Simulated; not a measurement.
Polarisabilities and homonuclear dispersion coefficients (atomic units). Calculated with a radial shooting solver on a logarithmic mesh with Libxc functionals: scalar-relativistic Kohn-Sham, LDA (Slater exchange, Perdew-Wang correlation), spin-unpolarised, spherical densities, finite nucleus; Fermi nuclear charge, rms radius of each element as measured or else 0.836 A^(1/3) + 0.57 fm. Response by self-consistent Sternheimer equations with the Hartree and adiabatic LDA kernel, the relativistic mass of each level held fixed and spin-orbit coupling left out. For heavy and open-shell atoms this level of theory can miss by tens of per cent. "Uncoupled" leaves out the induced potential. Quadrupole and octupole values are given only where no p, d or f shell is open.

species	configuration	alpha1 (bohr^3)	alpha1, uncoupled	alpha2 (bohr^5)	alpha3 (bohr^7)	C6	C8	recommended alpha1
Ar3+	[Ne] 3s2 3p3	3.581	5.945	-	-	9.790	-	-
Db	[Rn] 5f14 6d3 7s2	80.23	168.2	-	-	1010	-	42 +/- 4
Cl3+	[Ne] 3s2 3p2	4.308	7.251	-	-	11.68	-	-
F3+	[He] 2s2 2p2	0.8849	1.353	-	-	0.8128	-	-
Hg+	[Xe] 4f14 5d10 6s1	18.05	33.11	96.54	925.6	137.4	3477	-
Ti	[Ar] 3d2 4s2	93.53	180.7	-	-	1052	-	87 +/- 10

Recommended values: Schwerdtfeger and Nagle, table of static dipole polarisabilities (2023 update), measured or computed.

Beside tabulated values, note that spin-unpolarised runs miss the spin-polarisation part of the exchange energy of open shells.

Timing: 6 timed runs behind this needed 0.43 to 2.7 s of wall time each (median 1.1 s), on one thread (processor not recorded).
